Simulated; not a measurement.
Input:

Input:
```yaml
crystal:
  periodic: [false, false, false]
  atoms:
    - {symbol: C, position_ang: [-2.03547556, 0.94955622, 0.71038592]}
    - {symbol: C, position_ang: [-0.90105500, -0.06931218, 0.59700011]}
    - {symbol: C, position_ang: [-1.40801579, -1.36764907, -0.03507420]}
    - {symbol: C, position_ang: [0.27823015, 0.53577642, -0.17267887]}
    - {symbol: C, position_ang: [1.51620223, -0.33898805, -0.21774298]}
    - {symbol: O, position_ang: [2.56000232, 0.41141247, -0.83792778]}
    - {symbol: H, position_ang: [-2.41792305, 1.21308519, -0.27958611]}
    - {symbol: H, position_ang: [-1.69666404, 1.86910913, 1.19169335]}
    - {symbol: H, position_ang: [-2.86817573, 0.55016869, 1.29295441]}
    - {symbol: H, position_ang: [-0.55537761, -0.30021669, 1.61213747]}
    - {symbol: H, position_ang: [-2.27217484, -1.75345977, 0.50955945]}
    - {symbol: H, position_ang: [-1.71679935, -1.19598663, -1.07023674]}
    - {symbol: H, position_ang: [-0.64668718, -2.14879443, -0.03953189]}
    - {symbol: H, position_ang: [-0.03040691, 0.76416450, -1.19804411]}
    - {symbol: H, position_ang: [0.56082980, 1.48654128, 0.28768705]}
    - {symbol: H, position_ang: [1.80252784, -0.62818616, 0.80260964]}
    - {symbol: H, position_ang: [1.32152264, -1.25712694, -0.78288409]}
    - {symbol: H, position_ang: [3.33999389, -0.14689819, -0.91427607]}
basis:
  gaussian:
    orbitals: def2-TZVP
hamiltonian:
  xc: {name: wB97X-V}
relax: {f_tol: 0.003, max_steps: 100}
```

Task: Predict the final energy.

Result: -273.00382 Eh (wB97X-V/def2-TZVP). The basis has 258 functions.
